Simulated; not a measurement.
Input:
A basis named .json is the Basis Set Exchange file of that set.

Input:
```yaml
crystal:
  periodic: [false, false, false]
  atoms:
    - {symbol: Sr, position_ang: [0.29501425, -0.11245517, -0.18468336]}
    - {symbol: F, position_ang: [-0.86562395, 1.63285047, -0.84768634]}
    - {symbol: F, position_ang: [-0.37999178, -1.15803974, 1.62746054]}
basis:
  gaussian:
    orbitals: def2-TZVPP
    fitting: {mean_field: def2-universal-jkfit, correlation: def2-TZVPP-RIFIT.json}
total_charge: -1
magnetization: {spin_polarized: true, initial_magnetization: 1}
correlation: {method: mp2, electrons: outside_noble_gas}
```

Predict the final energy.

-230.03510 Eh (RI-MP2/def2-TZVPP). The basis has 102 functions.
